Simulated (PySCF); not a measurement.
C5H11N2, charge -1, singlet, geometry from GFN2-xTB (a state made from the parent by changing its charge) (in this run its highest filled SCF level lies above zero, so its values depend strongly on the basis, on diffuse functions most of all); DF-R2SCAN/def2-SV(P) (PySCF).

PySCF was given this input:
```python
from pyscf import gto, scf, dft

mol = gto.M(
    atom='''
C     2.546337    0.346137    0.041262
C     1.016597    0.598067   -0.136748
N     0.450947    1.496518   -0.705294
N     0.366023   -0.572764    0.637187
C    -1.038382   -0.795899    0.396700
C    -1.808569    0.447880    0.833869
C    -1.355729   -1.097813   -1.081089
H     2.786563    0.177225    1.092638
H     2.867836   -0.528404   -0.533832
H     3.096333    1.216327   -0.317245
H     0.890883   -1.420133    0.427377
H    -1.360630   -1.670354    1.006414
H    -1.354949    1.272739    0.275739
H    -1.672523    0.620047    1.899635
H    -2.872486    0.355566    0.613073
H    -2.426311   -1.233721   -1.239849
H    -1.000790   -0.247670   -1.659525
H    -0.834239   -1.998136   -1.411639
''',
    basis='def2-sv(p)',
    charge=-1,
    spin=0,
    verbose=4,
)

mf = dft.RKS(mol)
mf.xc = 'r2scan'
mf.grids.prune = None
mf = mf.density_fit(auxbasis='def2-universal-jkfit')
mf.kernel()
mf.analyze()
```

Problem. Write the output that PySCF gives for this input, abridged.

Solution. 
```
PySCF version 2.14.0

[INPUT] verbose = 4
[INPUT] num. atoms = 18
[INPUT] num. electrons = 56
[INPUT] charge = -1
[INPUT] spin (= nelec alpha-beta = 2S) = 0
[INPUT] symmetry False subgroup None
[INPUT] Mole.unit = angstrom
[INPUT] Symbol           X                Y                Z      unit          X                Y                Z       unit  Magmom
[INPUT]  1 C      2.546337000000   0.346137000000   0.041262000000 AA    4.811879550847   0.654104131579   0.077973879352 Bohr   0.0
[INPUT]  2 C      1.016597000000   0.598067000000  -0.136748000000 AA    1.921089909054   1.130182834140  -0.258416268082 Bohr   0.0
[INPUT]  3 N      0.450947000000   1.496518000000  -0.705294000000 AA    0.852166326694   2.828009160482  -1.332812497299 Bohr   0.0
[INPUT]  4 N      0.366023000000  -0.572764000000   0.637187000000 AA    0.691683225292  -1.082367094010   1.204108920133 Bohr   0.0
[INPUT]  5 C     -1.038382000000  -0.795899000000   0.396700000000 AA   -1.962257592678  -1.504031132815   0.749654353615 Bohr   0.0
[INPUT]  6 C     -1.808569000000   0.447880000000   0.833869000000 AA   -3.417700087379   0.846370536670   1.575784033765 Bohr   0.0
[INPUT]  7 C     -1.355729000000  -1.097813000000  -1.081089000000 AA   -2.561956509130  -2.074565905987  -2.042962126280 Bohr   0.0
[INPUT]  8 H      2.786563000000   0.177225000000   1.092638000000 AA    5.265840898846   0.334906712426   2.064786573293 Bohr   0.0
[INPUT]  9 H      2.867836000000  -0.528404000000  -0.533832000000 AA    5.419424610168  -0.998538843125  -1.008796276529 Bohr   0.0
[INPUT] 10 H      3.096333000000   1.216327000000  -0.317245000000 AA    5.851221360453   2.298524907914  -0.599506164388 Bohr   0.0
[INPUT] 11 H      0.890883000000  -1.420133000000   0.427377000000 AA    1.683524879031  -2.683662430457   0.807625481938 Bohr   0.0
[INPUT] 12 H     -1.360630000000  -1.670354000000   1.006414000000 AA   -2.571218056867  -3.156511591072   1.901846827928 Bohr   0.0
[INPUT] 13 H     -1.354949000000   1.272739000000   0.275739000000 AA   -2.560482522753   2.405128138053   0.521071191861 Bohr   0.0
[INPUT] 14 H     -1.672523000000   0.620047000000   1.899635000000 AA   -3.160610407036   1.171719014358   3.589789886638 Bohr   0.0
[INPUT] 15 H     -2.872486000000   0.355566000000   0.613073000000 AA   -5.428211836647   0.671922359207   1.158540064365 Bohr   0.0
[INPUT] 16 H     -2.426311000000  -1.233721000000  -1.239849000000 AA   -4.585063283020  -2.331394804125  -2.342975045816 Bohr   0.0
[INPUT] 17 H     -1.000790000000  -0.247670000000  -1.659525000000 AA   -1.891219008203  -0.468028469271  -3.136047746869 Bohr   0.0
[INPUT] 18 H     -0.834239000000  -1.998136000000  -1.411639000000 AA   -1.576483232431  -3.775929799634  -2.667611096755 Bohr   0.0

nuclear repulsion = 310.971706721548
number of shells = 64
number of NR pGTOs = 212
number of NR cGTOs = 120
basis = def2-sv(p)
ecp = {}

******** <class 'pyscf.df.df_jk.DFRKS'> ********
method = DFRKS
initial guess = minao
damping factor = 0
level_shift factor = 0
DIIS = <class 'pyscf.scf.diis.CDIIS'>
diis_start_cycle = 1
diis_space = 8
diis_damp = 0
SCF conv_tol = 1e-09
SCF conv_tol_grad = None
SCF max_cycles = 50
direct_scf = False
XC library pyscf.dft.libxc version 7.1.2
    S. Lehtola, C. Steigemann, M. J. T. Oliveira, and M. A. L. Marques,  SoftwareX 7, 1–5 (2018)
XC functionals = r2scan
    J. W. Furness, A. D. Kaplan, J. Ning, J. P. Perdew, and J. Sun,  J. Phys. Chem. Lett. 11, 8208–8215 (2020)
    J. W. Furness, A. D. Kaplan, J. Ning, J. P. Perdew, and J. Sun,  J. Phys. Chem. Lett. 11, 9248–9248 (2020)
    J. W. Furness, A. D. Kaplan, J. Ning, J. P. Perdew, and J. Sun,  J. Phys. Chem. Lett. 11, 8208–8215 (2020)
    J. W. Furness, A. D. Kaplan, J. Ning, J. P. Perdew, and J. Sun,  J. Phys. Chem. Lett. 11, 9248–9248 (2020)
radial grids:
    Treutler-Ahlrichs [JCP 102, 346 (1995); DOI:10.1063/1.469408] (M4) radial grids

becke partition: Becke, JCP 88, 2547 (1988); DOI:10.1063/1.454033
pruning grids: None
grids dens level: 3
symmetrized grids: False
atomic radii adjust function: <function treutler_atomic_radii_adjust>
small_rho_cutoff = 0
Set gradient conv threshold to 3.16228e-05
Initial guess from minao.
tot grids = 324656
init E= -306.429873686693
  HOMO = -0.249527073293593  LUMO = -0.0488967556702486  gap/eV = 5.45943
cycle= 1 E= -305.944442033176  delta_E= 0.485  |g|= 0.873  |ddm|= 4.25
  HOMO = 0.227734367859253  LUMO = 0.259721136487055  gap/eV = 0.87040
cycle= 2 E= -304.234827585934  delta_E= 1.71  |g|= 2.09  |ddm|= 14.6
  HOMO = 0.0356613954074572  LUMO = 0.198202639379238  gap/eV = 4.42297
cycle= 3 E= -306.024045568382  delta_E= -1.79  |g|= 0.691  |ddm|= 14.5
  HOMO = 0.0503614859133203  LUMO = 0.202843960616194  gap/eV = 4.14926
cycle= 4 E= -306.145771679332  delta_E= -0.122  |g|= 0.186  |ddm|= 0.853
  HOMO = 0.0862770409395139  LUMO = 0.200480420775419  gap/eV = 3.10763
cycle= 5 E= -306.148884486418  delta_E= -0.00311  |g|= 0.188  |ddm|= 0.636
  HOMO = 0.0859739263046766  LUMO = 0.199880858728331  gap/eV = 3.09957
cycle= 6 E= -306.156824240542  delta_E= -0.00794  |g|= 0.0236  |ddm|= 0.244
  HOMO = 0.0881733507807478  LUMO = 0.200819263605586  gap/eV = 3.06525
cycle= 7 E= -306.156960848037  delta_E= -0.000137  |g|= 0.00651  |ddm|= 0.0552
  HOMO = 0.0879086884606668  LUMO = 0.200855541411991  gap/eV = 3.07344
cycle= 8 E= -306.15697035941  delta_E= -9.51e-06  |g|= 0.00253  |ddm|= 0.0123
  HOMO = 0.0879592742596453  LUMO = 0.200777411364426  gap/eV = 3.06994
cycle= 9 E= -306.156971898138  delta_E= -1.54e-06  |g|= 0.000762  |ddm|= 0.00406
  HOMO = 0.0880041123981998  LUMO = 0.200781570776275  gap/eV = 3.06883
cycle= 10 E= -306.156972034372  delta_E= -1.36e-07  |g|= 0.000191  |ddm|= 0.0014
  HOMO = 0.088022524105968  LUMO = 0.200786423418752  gap/eV = 3.06846
cycle= 11 E= -306.156972042732  delta_E= -8.36e-09  |g|= 5.17e-05  |ddm|= 0.000294
  HOMO = 0.0880236964769696  LUMO = 0.200787355210049  gap/eV = 3.06846
cycle= 12 E= -306.156972043352  delta_E= -6.21e-10  |g|= 8.46e-06  |ddm|= 7.61e-05
  HOMO = 0.0880229488984172  LUMO = 0.20078832998558  gap/eV = 3.06850
Extra cycle  E= -306.156972043318  delta_E= 3.43e-11  |g|= 1.48e-05  |ddm|= 3.47e-05
converged SCF energy = -306.156972043318
**** SCF Summaries ****
Total Energy =                        -306.156972043317751
Nuclear Repulsion Energy =             310.971706721547548
One-electron Energy =                -1040.015167323549804
Two-electron Energy =                  422.886488558684505
Two-electron Coulomb Energy =          467.969517646224517
DFT Exchange-Correlation Energy =      -45.083029087540027
HOMO-LUMO gap [eV] =                     3.068502314455192
**** MO energy ****
MO #1   energy= -13.9525331636983  occ= 2
MO #2   energy= -13.8473512289315  occ= 2
MO #3   energy= -9.90165794971614  occ= 2
MO #4   energy= -9.86223211786806  occ= 2
MO #5   energy= -9.85849636976732  occ= 2
MO #6   energy= -9.84980390200957  occ= 2
MO #7   energy= -9.84409136277465  occ= 2
MO #8   energy= -0.669438937458807 occ= 2
MO #9   energy= -0.571533361264228 occ= 2
MO #10  energy= -0.526897062068423 occ= 2
MO #11  energy= -0.478124094557861 occ= 2
MO #12  energy= -0.472256749806575 occ= 2
MO #13  energy= -0.36651933249046  occ= 2
MO #14  energy= -0.284996034304783 occ= 2
MO #15  energy= -0.270350397176561 occ= 2
MO #16  energy= -0.240212704551006 occ= 2
MO #17  energy= -0.219307620093841 occ= 2
MO #18  energy= -0.205161901168935 occ= 2
MO #19  energy= -0.19892907516429  occ= 2
MO #20  energy= -0.18562664709617  occ= 2
MO #21  energy= -0.172708933529521 occ= 2
MO #22  energy= -0.148417159314162 occ= 2
MO #23  energy= -0.139695922538652 occ= 2
MO #24  energy= -0.12670804347854  occ= 2
MO #25  energy= -0.064337030931465 occ= 2
MO #26  energy= -0.0412252927462751 occ= 2
MO #27  energy= 0.00858591105803175 occ= 2
MO #28  energy= 0.0880229488984172 occ= 2
MO #29  energy= 0.20078832998558   occ= 0
MO #30  energy= 0.235293300152473  occ= 0
MO #31  energy= 0.245341625249399  occ= 0
MO #32  energy= 0.258547973053678  occ= 0
MO #33  energy= 0.27175250198141   occ= 0
MO #34  energy= 0.279593938506864  occ= 0
MO #35  energy= 0.290005826062741  occ= 0
MO #36  energy= 0.299063207416671  occ= 0
 ** Mulliken pop on meta-lowdin orthogonal AOs  **
 ** Mulliken pop  **
 ** Mulliken atomic charges  **
charge of    0C =     -0.33133
charge of    1C =      0.11906
charge of    2N =     -0.66396
charge of    3N =     -0.42219
charge of    4C =      0.07174
charge of    5C =     -0.30530
charge of    6C =     -0.30444
charge of    7H =      0.06310
charge of    8H =      0.05490
charge of    9H =      0.07182
charge of   10H =      0.14546
charge of   11H =      0.03518
charge of   12H =      0.12775
charge of   13H =      0.06426
charge of   14H =      0.04890
charge of   15H =      0.05534
charge of   16H =      0.11321
charge of   17H =      0.05649

WARN: System has nonzero charge -1; the dipole moment is origin-dependent.
Location of origin: [0. 0. 0.]

Dipole moment(X, Y, Z, Debye): -1.15561, -4.52277,  1.07203
```
